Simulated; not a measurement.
Results of a calculation; reference values are marked as such.
Species: neutral protactinium. Configuration: [Rn] 5f2 7s2 6f1 (not the ground configuration). Code: a radial shooting solver on a logarithmic mesh with Libxc functionals. Model: scalar-relativistic Kohn-Sham, PBE, spin-polarised, spherical densities, finite nucleus; open shells are filled with parallel spins first (spin-orbit coupling, left out, can overturn this in heavy ions); Fermi nuclear charge, rms radius 5.6995 fm.

Normalised radial functions P(r) = r R(r), r in bohr:

```
   r/bohr * 6f up (the largest magnitude, 0.294, reaches the edge; | marks zero)
 0.002343                             *
 0.002817                             *
 0.003359                             *
 0.004037                             *
 0.004814                             *
 0.005787                             *
 0.006956                             *
 0.008294                             *
  0.00997                             *
  0.01198                             *
  0.01429                             *
  0.01718                             *
  0.02048                             *
  0.02462                             *
  0.02959                             *
  0.03529                             *
  0.04242                             *
  0.05058                             *
   0.0608                             *
  0.07308                             *
  0.08714                             *
   0.1047                             *
   0.1259                             |*
   0.1501                             |*
   0.1805                             |*
   0.2152                             |*
   0.2587                             |*
   0.3109                             |*
   0.3708                             |*
   0.4457                             *
   0.5357                            *|
   0.6388                            *|
   0.7678                           * |
   0.9156                           * |
    1.101                           * |
    1.323                           * |
    1.577                           * |
    1.896                            *|
    2.261                             *
    2.718                             |*
    3.267                             | *
    3.895                             |   *
    4.682                             |    *
    5.628                             |       *
    6.711                             |         *
    8.067                             |            *
    9.619                             |                 *
    11.56                             |                      *
     13.9                             |                          *
    16.57                             |                          *
    19.92                             |                   *
    23.95                             |           *
    28.55                             |     *
    34.32                             | *
    40.93                             |*
    49.19                             *
```

6f up: eigenvalue -0.468 eV, 2 radial nodes at r = 0.447, 2.26 bohr, <r> = 16.0 bohr, 90 % of the charge inside 22.2 bohr.

Run time: the calculation behind this needed 0.61 s of wall time on one thread of Arm Neoverse N1. The host was shared with other jobs, which can slow a run.
